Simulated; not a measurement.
Wavefunction ladder for CH₉BN₂Si, SMILES `CN[SiH2]BN`

```xyz
14

C     0.5631    1.9836   -1.0291
N     0.2763    0.9078   -0.1002
Si   -0.9340   -0.2980   -0.4266
B    -0.6124   -1.8226    0.8520
N     0.6305   -1.8628    1.4646
H     0.6243    1.5783   -2.0419
H     1.5299    2.4443   -0.8053
H    -0.1957    2.7784   -1.0390
H     0.3192    1.2194    0.8599
H    -0.7240   -0.7032   -1.8496
H    -2.3401    0.2244   -0.3685
H    -1.3999   -2.6894    1.1096
H     0.9184   -2.5818    2.1085
H     1.3446   -1.1786    1.2656
```

The species carries charge 0 and has multiplicity 1. The structure was optimised at the PBE0-D4/def2-TZVP level. It is one conformer, not always the lowest. Frozen core, restricted reference. CBS rows extrapolate triple and quadruple zeta; past MP2 they add the triple-zeta difference.

| basis | HF (Eh) | MP2 corr. |
| --- | --- | --- |
| def2-SVP | -465.44809 | -0.67103 |
| def2-TZVPP | -465.75428 | -0.83173 |
| def2-QZVPP | -465.77206 | -0.88881 |

(1) Estimate the CCSD correlation energy and the (T) correction in each basis where they were run (hartree).

Results:

(1) 
```tsv
basis	CCSD corr.	(T)
def2-SVP	-0.73642	-0.02071
def2-TZVPP	-0.88702	-0.03406
CBS(def2)	-0.98638	as TZ
```

Wall-clock times of runs on this molecule (14 atoms): PBE0-D4/def2-SVP single point, 0.85 s; PBE0-D4/def2-QZVPP single point, 7.5 s; MP2/def2-QZVPP single point, 23 s; PBE0-D4/def2-TZVP vibrational analysis, 2.5 min. They ran on 4 threads of Intel Xeon Platinum 8488C. The hosts were shared, so the times are rough. The program was a development build.
